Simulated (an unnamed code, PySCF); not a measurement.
Ligands exchanged one at a time, B CH3-SiH3. Isolated molecules, 0 K electronic values unless said otherwise. Strings in code marks are SMILES.

Quantity: vertical ionisation energy (energy after one electron is removed minus that of the parent at the parent's geometry), in eV.

Level 1: frozen-core CCSD(T)/cc-pVTZ // PBE0-D3(BJ)/def2-TZVP (unnamed code)
Level 2: B3LYP/6-31G* // PBE0-D3(BJ)/def2-TZVP (PySCF)
Level 3: PBE/6-31G* // PBE0-D3(BJ)/def2-TZVP (PySCF)
Level 4: minus the HOMO energy of HF/STO-3G // PBE0-D3(BJ)/def2-TZVP (PySCF)

```csv
species,level 2,level 3,level 4
`[SiH3]B([SiH3])[SiH3]`,9.67,9.38,8.46
`CB([SiH3])[SiH3]`,9.23,8.99,8.10
`CB(C)[SiH3]`,9.51,9.24,8.71
```

Task: What does level 1 give for each, and how far do the other levels lie from it on average?

Result: 
- `[SiH3]B([SiH3])[SiH3]`: 9.96
- `CB([SiH3])[SiH3]`: 9.49
- `CB(C)[SiH3]`: 9.81
Mean absolute difference from level 1, which has limits of its own, over these rows (drawn at random from the members that have all these levels): level 2 0.284 eV, level 3 0.55 eV, level 4 1.33 eV.
